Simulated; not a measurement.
Neutral tennessine, configuration [Rn] 5f14 6d8 7s2 7p5 7d2 (a chosen configuration; the ground configuration is not known). Method: non-relativistic Kohn-Sham, TPSS, spin-polarised, spherical densities, point nucleus; open shells are filled with parallel spins first (spin-orbit coupling, left out, can overturn this in heavy ions); meta-GGA in the generalised Kohn-Sham scheme; relativity is left out, which matters for an element this heavy; computed with a radial shooting solver on a logarithmic mesh with Libxc functionals.

X-ray form factor f0, the Fourier transform of the density (f0(0) = 117):

sin(theta)/lambda (1/angstrom)  f0 (electrons)
0.05                                   114.747
0.1                                    109.673
0.15                                   103.861
0.2                                     98.238
0.25                                    93.049
0.3                                     88.238
0.4                                     79.368
0.5                                     71.399
0.6                                     64.512
0.8                                     53.743
1                                       45.631
1.25                                    38.030
1.5                                     32.654
2                                       25.055

Time and hardware: the calculation behind this took 0.3 s (wall time) on one thread (processor not recorded).
